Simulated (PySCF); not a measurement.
## Gas-phase XPS of `C=C[CH2][AlH3-]`, computed

Species: C3H8Al (charge -1).
Atom-mapped SMILES: `[CH2:1]=[CH:2][CH2:3][AlH3-:4]`

Geometry (PBE0-D3(BJ)/def2-SVP, Å), atoms numbered from 1 in this order:
```
atom  x, y, z in Å
C1    -1.9904    0.6909    0.1403
C2    -0.8681    0.3913   -0.5406
C3     0.0453   -0.7408   -0.3471
Al4    1.8045   -0.1935    0.5869
H5    -2.3669    0.0375    0.9359
H6    -2.5435    1.6164   -0.0476
H7    -0.5525    1.1135   -1.3099
H8    -0.4163   -1.5499    0.2462
H9     0.3762   -1.1583   -1.3153
H10    2.8281   -1.4806    0.4753
H11    2.4335    1.1015   -0.2098
H12    1.5032    0.1684    2.1588
```

The calculation used PySCF, delta-SCF UKS SCAN, pcX-2 on the ionised atom, pcseg-1 elsewhere, spin-free X2C. Each binding energy is the total energy of the core-ionised species, with the hole localised on one atom, minus that of the ground state; both are solved self-consistently, so orbital relaxation is included.

Q: Give the core binding energies atom by atom.

A: 
```json
{"atom(s)": "C3", "bonded to": "C, 2 H and Al", "level": "C 1s", "binding energy (eV)": "284.95", "above the level's lowest (eV)": "0.00", "count": "1"}
{"atom(s)": "C1", "bonded to": "C (double bond) and 2 H", "level": "C 1s", "binding energy (eV)": "285.33", "above the level's lowest (eV)": "+0.38", "count": "1"}
{"atom(s)": "C2", "bonded to": "C (double bond), C and H", "level": "C 1s", "binding energy (eV)": "286.20", "above the level's lowest (eV)": "+1.25", "count": "1"}
{"atom(s)": "Al4", "bonded to": "C and 3 H", "level": "Al 1s", "binding energy (eV)": "1559.92", "above the level's lowest (eV)": "0.00", "count": "1"}
```

Lowest listed C 1s: C3, bonded to C, 2 H and Al. Highest, 1.25 eV above it: C2, bonded to C (double bond), C and H.

Q: Give the binding energy of C 1s of C2 in hartree and in kJ/mol.

A: 286.20 eV = 10.5177 Eh = 27614 kJ/mol.

Spin contamination (⟨S²⟩ against 0.75 for a pure doublet) is marked for C 1s of C2 (0.88), which makes this value less certain. The species carries charge -1, so core ionisation leaves a neutral species. The basis sets have no added diffuse functions. The structure is a single PBE0-D3(BJ)/def2-SVP conformer in the gas phase; no vibrational or solvent corrections. The geometry's basis has no diffuse functions, a weakness for an anion.

The run took 28 s of wall time on one thread, Arm Neoverse V2 (shared host).
